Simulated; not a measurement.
Species: Lr64+. Configuration: [Kr] 4d3. All-electron calculation, scalar-relativistic Kohn-Sham, PBE, spin-polarised, spherical densities, finite nucleus; open shells are filled with parallel spins first (spin-orbit coupling, left out, can overturn this in heavy ions); Fermi nuclear charge, rms radius 5.95 fm (estimated from 0.836 A^(1/3) + 0.57 fm). Program: a radial shooting solver on a logarithmic mesh with Libxc functionals.

Radial electron density D(r) = 4 pi r^2 rho(r):

```
   r/bohr * D(r) (the largest magnitude, 205, reaches the edge; | marks zero)
0.0006953 |      *
0.0008839 |         *
 0.001115 |           *
 0.001417 |               *
 0.001802 |                   *
 0.002272 |                        *
 0.002888 |                             *
 0.003642 |                                  *
  0.00463 |                                      *
 0.005839 |                                        *
 0.007423 |                                         *
 0.009362 |                                       *
   0.0119 |                                    *
  0.01513 |                                   *
  0.01908 |                                      *
  0.02426 |                                              *
  0.03059 |                                                     *
  0.03889 |                                                      *
  0.04904 |                                               *
  0.06234 |                                         *
  0.07862 |                                             *
  0.09995 |                                                  *
   0.1271 |                                          *
   0.1602 |                         *
   0.2037 |                  *
   0.2569 |                 *
   0.3266 |         *
   0.4118 |  *
   0.5236 *
   0.6603 *
   0.8394 *
```

D(r) has 3 maxima, at r = 0.00669, 0.0350, 0.0999 bohr, and minima at 0.0143, 0.0644 bohr, inside which lie 1.81, 10.69 electrons.

Timing: the run behind this took 0.19 s (wall time) on one thread (processor not recorded).
